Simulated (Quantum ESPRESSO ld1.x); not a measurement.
Question: Po9+, configuration [Xe] 4f14 5d7. Calculated with ld1.x of Quantum ESPRESSO 7.5: Dirac Kohn-Sham, BLYP, spin-unpolarised, spherical densities, point nucleus; open shells are shared between the two j in proportion to 2j + 1.

Spin-orbit splittings of the eigenvalues, e(l+1/2) - e(l-1/2), with zeta = 2 splitting/(2l+1) and mean radii in bohr:

| shell | occ. | splitting (eV) | zeta (eV) | <r> j=l-1/2 | <r> j=l+1/2 |
|---|---|---|---|---|---|
| 2p | 6 | 2458 | 1639 | 0.05290 | 0.06208 |
| 3p | 6 | 552.3 | 368.2 | 0.1587 | 0.1754 |
| 3d | 10 | 116.6 | 46.65 | 0.1521 | 0.1571 |
| 4p | 6 | 137.2 | 91.48 | 0.3702 | 0.4050 |
| 4d | 10 | ? | ? | 0.4074 | 0.4184 |
| 4f | 14 | 6.020 | 1.720 | 0.4242 | 0.4301 |
| 5p | 6 | 28.83 | 19.22 | 0.8413 | 0.9180 |
| 5d | 7 | 4.231 | 1.693 | 1.054 | 1.079 |

Estimate the 4d splitting.

Answer: 25.62 eV (zeta = 10.25 eV).

Timing: the run behind this took 1.6 s (wall time) on one thread (processor not recorded).
